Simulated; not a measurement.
Gas-phase electronic energies from the program, PBE0-D4/def2-TZVP geometries. CCSD(T)/CBS is the MP2 limit (def2-TZVPP, def2-QZVPP) plus CCSD(T) − MP2 in def2-TZVPP, frozen cores. Functionals use def2-TZVPP. B3LYP here is the variant with VWN-RPA as its local correlation; programs differ in this. Each species was taken in one conformer, which may not be the lowest. Close contacts that the SMILES don't draw, and that count in the energies: S···Al 2.53 Å in `F[SiH]([AlH2])S`.

Consider the formal exchange of groups at a C–Si bond: `C#C[Si](F)([AlH2])S` + `CCN` → `C#CCCN` + `F[SiH]([AlH2])S`.

```json
{"level": "PBE-D4", "ΔE (kJ/mol)": "43.2"}
{"level": "PBE0-D4", "ΔE (kJ/mol)": "46.1"}
{"level": "B3LYP-D4", "ΔE (kJ/mol)": "57.9"}
{"level": "r2SCAN", "ΔE (kJ/mol)": "48.1"}
{"level": "PBE0", "ΔE (kJ/mol)": "45.1"}
{"level": "B3LYP", "ΔE (kJ/mol)": "56.8"}
{"level": "SCS-MP2/def2-TZVPP", "ΔE (kJ/mol)": "61.5"}
{"level": "CCSD(T)/def2-TZVPP", "ΔE (kJ/mol)": "57.4"}
```

(1) What does CCSD(T)/CBS give? (Best estimate.)

Largest T1 diagnostic among the species: 0.013.

Answers

(1) Computed: +58.3 kJ/mol. The listed levels differ from it by -15.1, -12.2, -0.4, -10.2, -13.2, -1.5, 3.2, -0.9 kJ/mol.

In def2-TZVPP, CCSD(T) changes the Hartree–Fock value by −15.4 kJ/mol (the triples alone add −2.0 kJ/mol) and MP2 changes it by −14.3 kJ/mol.

CCSD(T)/CBS has its own doubt, a few kJ/mol and more with outer-core shells, so smaller differences from it don't rank the levels.

Wall-clock times of runs on species here (8 to 12 atoms): PBE-D4/def2-TZVPP single point (4 runs), 1.2 to 3.8 s each; B3LYP-D4/def2-TZVPP single point (4 runs), 1.6 to 6.5 s each; PBE0-D4/def2-TZVP relaxation (4 runs), 7.5 to 61 s each; PBE0-D4/def2-TZVP vibrational analysis (3 runs), 47 s to 2.6 min each. They ran on 2 to 4 threads of various Arm Neoverse and Intel Xeon processors (where recorded). Some hosts were shared, and the program was a development build.
